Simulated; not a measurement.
`BC(=C)C[SiH3]` + `B1N[SiH2]1` → `BN1B[SiH2]1` + `C=CC[SiH3]` at 400 K and 1 bar (ligand exchange at a B–C bond).

Isolated molecules relaxed with PBE0-D4/def2-TZVP; ΔE leaves out vibrations. CBS: MP2 limit from def2 TZ/QZ plus the TZ coupled-cluster correction, frozen cores. Each species was taken in one conformer, which may not be the lowest.

| species | CCSD(T)/CBS energy (Eh) | H − E (kJ/mol) | S (J/(mol·K)) |
| --- | --- | --- | --- |
| `BC(=C)C[SiH3]` | -433.40433 | 314.5 | 391.2 |
| `B1N[SiH2]1` | -370.97252 | 137.9 | 288.4 |
| `BN1B[SiH2]1` | -396.37777 | 173.8 | 334.6 |
| `C=CC[SiH3]` | -408.02402 | 279.1 | 352.1 |

H − E and S are ideal-gas, rigid-rotor, harmonic terms from PBE0-D4/def2-TZVP, for one conformer and one mirror image of each species. 1 Eh = 2625.50 kJ/mol, R = 8.31446 J/(mol·K).

Q: By hand: ΔE, ΔH, ΔS and ΔG.

A: ΔE = (-396.37777) + (-408.02402) − (-433.40433) − (-370.97252) = -0.02494 Eh = -65.5 kJ/mol. Δ(H − E) = 173.8 + 279.1 − 314.5 − 137.9 = 0.5, so ΔH = -65.0 kJ/mol. ΔS = 334.6 + 352.1 − 391.2 − 288.4 = 7.1 J/(mol·K). ΔG = -65.0 − 400 × (7.1)/1000 = -67.8 kJ/mol.

Q: By hand: the equilibrium constant, and the temperature at which ΔG would vanish if ΔH and ΔS stayed fixed.

A: log₁₀ K = −ΔG/(RT ln 10) = 8.9. ΔH and −TΔS have one sign here, so there is no such temperature.

The number of gas molecules stays the same, so ΔS is small and ΔH decides. A doubt of 5 kJ/mol in ΔE shifts log₁₀ K by 0.7 here. Other conformers and mirror images would add mixing entropy, several J/(mol·K) or more a flexible species. These are equilibria of isolated gas molecules and say nothing of rates. Largest T1 diagnostic: 0.014 (customary marks: 0.02 for closed shells, 0.045 for open ones).

ΔS is within the doubt of such terms, so its sign, and with it that verdict, could turn.

Wall times of runs on species here (7 to 14 atoms): PBE0-D4/def2-TZVP relaxation (4 runs), 14 to 39 s each; PBE0-D4/def2-TZVP vibrational analysis (4 runs), 46 s to 3.2 min each. They ran on 2 to 4 threads of various Arm Neoverse and Intel Xeon processors. The hosts were shared with other jobs. The program was a development build.
